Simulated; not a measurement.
**Ligand exchange: Sn(CH3)Br + C2H7AlS → Sn(CH3)(SH) + C2H6AlBr**

Species: Sn(CH3)Br, singlet; C2H7AlS `C[CH2][AlH][SH]`, singlet; Sn(CH3)(SH), singlet; C2H6AlBr `C[CH2][AlH][Br]`, singlet. The partners trade Br for SH: Sn–Br and Al–SH bonds give way to Sn–SH and Al–Br.

Shapes, held fixed at every level: PBE0-D4/def2-TZVP. Flexible molecules stand in one conformer, not always the lowest. Programs: an electronic-structure code. The zero-point and thermal change to 298 K, harmonic and unscaled (PBE0-D4/def2-TZVP), is +0.2 kJ/mol.

**Question.** Estimate ΔH(298 K) of this reaction.

**Answer.** The highest level, CCSD(T)/def2-TZVPP, gives ΔH(298 K) = -6.1 kJ/mol; the levels span -7.2 to -1.9. The column of differences is taken from that level and isn't an error. No measured value is set beside it here. For atoms past krypton def2 sets carry core potentials with scalar relativity. Relativity is left out for Br unless named. Correlated rows may include outer-core shells of Br, Sn, which these sets cover unevenly.

```
                level                    kind  ΔH(298 K) (kJ/mol)  less CCSD(T)/def2-TZVPP
  B3LYP-D4/def2-TZVPP           global hybrid                -1.9                     +4.2
r2SCAN0-D4/def2-TZVPP           global hybrid                -3.3                     +2.8
   wB97M-V/def2-TZVPP  range-separated hybrid                -2.9                     +3.2
    B2PLYP/def2-TZVPP           double hybrid                -3.6                     +2.5
         MP2/def2-SVP     perturbation theory                -4.0                     +2.1
       MP2/def2-TZVPP     perturbation theory                -7.2                     -1.1
     CCSD(T)/def2-SVP   coupled cluster or CI                -4.2                     +1.9
   CCSD(T)/def2-TZVPP   coupled cluster or CI                -6.1                      0.0
```

Timing: 28 timed runs behind this (inputs of 6 to 11 atoms) needed 1.8 s to 6.4 min of wall time each (median 6 s), on 2 to 4 threads (processor not recorded). Of these: r2SCAN0-D4/def2-TZVPP single point (4 runs), 2.4 to 14 s each; B3LYP-D4/def2-TZVPP single point (4 runs), 2.4 to 13 s each; wB97M-V/def2-TZVPP single point (4 runs), 5.5 to 32 s each; PBE0-D4/def2-TZVP vibrational analysis (4 runs), 50 s to 6.4 min each. Each time covers all that its run computed. The program was a development build.
